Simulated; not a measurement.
Md41+, configuration [Kr] 4d10 4f14.

Calculated with a radial shooting solver on a logarithmic mesh with Libxc functionals: non-relativistic Kohn-Sham, PBE, spin-polarised, spherical densities, point nucleus; relativity is left out, which matters for an element this heavy.

Energy parts (eV):
| part | energy |
|---|---|
| total | -848214.02 |
| kinetic | 848108.30 |
| electron-nucleus | -1920808.53 |
| Hartree | 236734.30 |
| exchange-correlation | -12248.09 |

Orbitals (lengths in bohr, moments of r in powers of bohr; r(max) is where P^2 peaks; r(90%) holds 90 % of the orbital's charge):
| orbital | occ. | eigenvalue (eV) | r(90%) | r(max) | <1/r> | <r> |
|---|---|---|---|---|---|---|
| 1s | 2 | -123405.5 | 0.0266 | 0.009938 | 100.4 | 0.01496 |
| 2s | 2 | -22988.69 | 0.0954 | 0.05362 | 23.93 | 0.06237 |
| 2p | 6 | -22359.77 | 0.0846 | 0.04144 | 23.98 | 0.05253 |
| 3s | 2 | -6993.659 | 0.224 | 0.1439 | 9.526 | 0.1538 |
| 3p | 6 | -6680.415 | 0.216 | 0.1345 | 9.497 | 0.1455 |
| 3d | 10 | -6096.821 | 0.193 | 0.1043 | 9.459 | 0.1255 |
| 4s | 2 | -2812.217 | 0.450 | 0.3076 | 4.472 | 0.3180 |
| 4p | 6 | -2661.968 | 0.450 | 0.3030 | 4.408 | 0.3151 |
| 4d | 10 | -2381.735 | 0.448 | 0.2885 | 4.285 | 0.3062 |
| 4f | 14 | -1992.964 | 0.428 | 0.2381 | 4.103 | 0.2836 |

The highest occupied level is 4f at -1993.0 eV. Summed over all electrons, <r^2> = 3.674 bohr^2, which gives a Langevin (diamagnetic) susceptibility term of -2.91 x 10^-6 cm^3/mol.

Run time: the calculation behind this needed 0.17 s (wall time) on one thread (processor not recorded).
